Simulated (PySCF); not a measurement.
How methods differ on the ionisation energy of Ra

Ra [Rn] 7s2 (1S) → Ra⁺ [Rn] 7s1 (2S), as a difference of total energies. Computed with PySCF 2.14 in aug-cc-pVDZ-X2C (9s8p6d1f, 70 functions), with scalar relativity by spin-free X2C-1e. Correlated levels: valence: [Rn] frozen. The calculations carry no spin-orbit coupling.

```
           method  ionisation energy (eV)  error (eV)
              UHF                   4.332      -0.946
              LDA                   5.492      +0.214
              PBE                   5.304      +0.026
             PBE0                   5.211      -0.067
           r2SCAN                   5.000      -0.278
           PBEsol                   5.291      +0.013
          r2SCAN0                   5.037      -0.241
             MN15                   5.765      +0.487
    MP2 (valence)                   4.698      -0.580
SCS-MP2 (valence)                   4.771      -0.507
```

Reference: 5.278 eV (measured; NIST Atomic Spectra Database, ionization energies).

Errors of the correlated levels include the incompleteness of this basis and the frozen core.

MP2 underrates the near-degeneracy of ns² with np² in the lower species.
